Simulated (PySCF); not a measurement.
# Correlation energy of Bi⁸⁰⁺ (bismuth, charge +80)

[He] 2s1, 2S determinant. Calculation: PySCF 2.14, in an uncontracted even-tempered set (15 s from 65 bohr⁻², ratio 2.5; 7 p from 98 bohr⁻², ratio 2.7; 5 d from 290 bohr⁻², ratio 2.7; 4 f from 440 bohr⁻², ratio 2.7); no relativity, point nucleus. Frozen: nothing; 3 electrons correlated; the 7 highest virtual orbitals of each spin left out.

```
  level  correlation energy (mhartree)
   CCSD                         -51.76
    (T)                           0.00
CCSD(T)                         -51.76
```

Diagnostics: T1 = 3.3e-06, D1 = 0.0000, largest double amplitude 0.000.

A non-relativistic calculation at this Z misses sizeable relativistic shifts.

Cost of the coupled-cluster step: 15 s of wall time on 1 thread of Neoverse-N1 (shared host), for 3 correlated electrons.

At this charge a non-relativistic calculation is a model, useful for the Z dependence of the correlation energy.
